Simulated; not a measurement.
Excited configurations of Sg: one electron is placed in a higher orbital outside [Rn] 5f14 6d3 7s2. The ground configuration is [Rn] 5f14 6d4 7s2. All-electron calculation, scalar-relativistic Kohn-Sham, PBE, spin-polarised, spherical densities, point nucleus; open shells are filled with parallel spins first (spin-orbit coupling, left out, can overturn this in heavy ions). Program: a radial shooting solver on a logarithmic mesh with Libxc functionals. Excitation = E - E(ground); binding = E(ion) - E, where the ion is the core of charge +1; n* = 1/sqrt(2 binding) in atomic units, and the quantum defect is n - n*.

| outer orbital | excitation (eV) | binding (eV) | quantum defect | eigenvalue (eV) |
|---|---|---|---|---|
| 7p | 3.560 | 4.758 | 5.309 | -2.476 |
| 7d | 6.665 | 1.653 | 4.131 | -0.804 |
| 7f | 7.632 | 0.686 | 2.547 | -0.405 |

The Delta-SCF ionisation energy is 8.318 eV (NIST Atomic Spectra Database: 7.8 eV, semi-empirical). Self-interaction in the functional shifts the binding energies and quantum defects, so they are the method's values and not measured ones. Open shells are spherical and high-spin; term and fine-structure splittings are not resolved. Spin-orbit splitting is averaged out at the scalar-relativistic level.

Run times: 5 timed runs behind this needed 0.7 to 1.6 s of wall time each (median 0.79 s), on one thread (processor not recorded).
